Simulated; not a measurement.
A single point on `C=C1CCCC1=C`.

```yaml
crystal:
  periodic: [false, false, false]
  atoms:
    - {symbol: C, position_ang: [-0.459505, -2.133187, 0.379536]}
    - {symbol: C, position_ang: [-0.040535, -0.876703, 0.259485]}
    - {symbol: C, position_ang: [1.381526, -0.407525, 0.443783]}
    - {symbol: C, position_ang: [1.446657, 0.891130, -0.359087]}
    - {symbol: C, position_ang: [0.059551, 1.498259, -0.152554]}
    - {symbol: C, position_ang: [-0.857361, 0.300885, -0.109097]}
    - {symbol: C, position_ang: [-2.157841, 0.315299, -0.387027]}
    - {symbol: H, position_ang: [0.226985, -2.933287, 0.631344]}
    - {symbol: H, position_ang: [-1.497761, -2.406642, 0.229804]}
    - {symbol: H, position_ang: [2.115740, -1.154696, 0.138698]}
    - {symbol: H, position_ang: [1.556745, -0.192360, 1.505317]}
    - {symbol: H, position_ang: [2.256513, 1.551326, -0.044486]}
    - {symbol: H, position_ang: [1.594639, 0.662205, -1.418753]}
    - {symbol: H, position_ang: [-0.226286, 2.221603, -0.917725]}
    - {symbol: H, position_ang: [0.025167, 2.015499, 0.814476]}
    - {symbol: H, position_ang: [-2.762441, -0.583340, -0.341365]}
    - {symbol: H, position_ang: [-2.661785, 1.231532, -0.672329]}
basis:
  gaussian: {orbitals: def2-TZVPP}
hamiltonian: {xc: pbe}
correlation: {method: rpa}
```

```sh
$ dft run in.yaml --threads 2 --pin off --events-out ev --progress --plain --max-ram 22528MiB --backend cuda --devices 0, --max-vram 18GiB
```

It prints (some lines left out):

```
Functional definition: PBE
2111 factors; integrals over basis functions are off by at most 9.4e-4 eV
mean field evaluation 1: about -7392.8771 eV, gradient 9.1e1 eV
mean field evaluation 2: about -7392.8783 eV, gradient 9.1e1 eV
mean field evaluation 4: about -7410.0063 eV, gradient 3.9e1 eV
mean field evaluation 8: about -7413.7104 eV, gradient 8.4e-1 eV
mean field evaluation 16: about -7413.7123 eV, gradient 5.6e-4 eV
mean field -7413.71227342 eV, -272.4489008536 hartree, gradient 4.8e-6 eV, S^2 0.000000; 0 other end points of the search recorded, 0 dependent functions left out
7 core orbitals not correlated: weight in the atoms' cores, before any rotation towards them, 1.000 or more for the frozen orbitals, at most 0.000 for the correlated occupied ones
reference -7371.44327529 eV, -270.8955438230 hartree; 19, 19 occupied and 331, 331 virtual orbitals, 2111 factors
Total energy: -7422.87079454 eV, -272.7854702970 hartree
```

Run time 3.6 s (2 threads of an AMD EPYC 7R13 on a shared host and a share of an NVIDIA H100 80 GB); peak host memory 1.7 GiB.
